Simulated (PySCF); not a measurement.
Species: Mo(SbMe3)(CO)5, C₈H₉MoO₅Sb (singlet state).
SMILES: `[CH3][Sb]([CH3])([CH3])->[Mo](<-[C-]#[O+])(<-[C-]#[O+])(<-[C-]#[O+])(<-[C-]#[O+])<-[C-]#[O+]`

The closed-shell ground state was solved at several levels (PySCF, density fitting, gas phase). Geometry: PBE0-D3(BJ)/def2-SVP; no solvent, vibrations or thermal averaging. Atoms past krypton carry effective core potentials; spin–orbit coupling is left out.

| level | basis functions | total energy (Eh) | HOMO (eV) | LUMO (eV) | gap (eV) | dipole (D) |
| --- | --- | --- | --- | --- | --- | --- |
| PBE0/pcSseg-1 (def2-TZVP on Mo, def2-TZVP on Sb) | 356 | -994.1863 | -6.59 | -1.47 | 5.12 | 5.63 |
| wB97X-D/pcSseg-1 (def2-TZVP on Mo, def2-TZVP on Sb) | 356 | -994.7933 | -8.16 | 0.16 | 8.32 | 5.58 |

Estimate the row for CAM-B3LYP/def2-SVPD, a basis of 413 functions; the other rows only guide the guess.

Total energy -994.1207 Eh, HOMO -7.62 eV, LUMO -0.54 eV, gap 7.08 eV, dipole 5.50 D.

Over all these levels, which gives the widest orbital gap and which the narrowest?

wB97X-D/pcSseg-1 (def2-TZVP on Mo, def2-TZVP on Sb) (range-separated hybrid) has the widest, 8.32 eV, and PBE0/pcSseg-1 (def2-TZVP on Mo, def2-TZVP on Sb) (global hybrid, 25 % exact exchange) the narrowest, 5.12 eV. The two share the basis. From the narrowest to the widest the HOMO moves by -1.57 eV and the LUMO by +1.63 eV.

How far do the dipole and the HOMO energy spread over the levels?

The dipole runs from 5.50 to 5.63 D (mean 5.57 D) and the HOMO from -8.16 to -6.59 eV.

wB97X-D is run here without its empirical dispersion term; that term would change no orbital, density or response property at a fixed geometry.

Time and hardware: 3 timed runs behind this (inputs of 24 atoms) took 80 s to 2.7 min of wall time each, on 2 threads of AMD EPYC 9R45. Of these: TDDFT CAM-B3LYP/def2-SVPD, 2.7 min. The hosts were shared with other jobs, which can slow a run.
